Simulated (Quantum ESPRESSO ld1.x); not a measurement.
Species: Pa. Configuration: [Rn] 5f2 6d0.5 7s2 7d0.5 (fractional occupations, a model configuration). All-electron calculation, Dirac Kohn-Sham, LDA (Slater exchange, Perdew-Wang correlation), spin-unpolarised, spherical densities, point nucleus; open shells are shared between the two j in proportion to 2j + 1. Program: ld1.x of Quantum ESPRESSO 7.5.

Radial electron density D(r) = 4 pi r^2 rho(r):

```
   r/bohr * D(r) (the largest magnitude, 169, reaches the edge; | marks zero)
0.0009502 |      *
 0.001362 |          *
 0.001952 |               *
 0.002798 |                       *
 0.004043 |                                *
 0.005794 |                                        *
 0.008305 |                                            *
   0.0119 |                                           *
  0.01706 |                                       *
  0.02465 |                                           *
  0.03534 |                                                     *
  0.05065 |                                                      *
   0.0726 |                                             *
   0.1041 |                                                    *
   0.1503 |                                               *
   0.2155 |                                 *
   0.3089 |                                      *
   0.4427 |                     *
   0.6396 |            *
   0.9168 |       *
    1.314 |   *
    1.884 | *
      2.7 |*
    3.901 *
    5.591 *
    8.014 *
    11.49 *
    16.46 *
    23.79 *
    34.09 *
```

D(r) has 5 maxima, at r = 0.00900, 0.0428, 0.119, 0.297, 13.8 bohr, and minima at 0.0183, 0.0756, 0.212, 9.25 bohr, inside which lie 2.07, 10.93, 30.13, 90.56 electrons.

The run behind this took 1.6 s of wall time on one thread (processor not recorded).
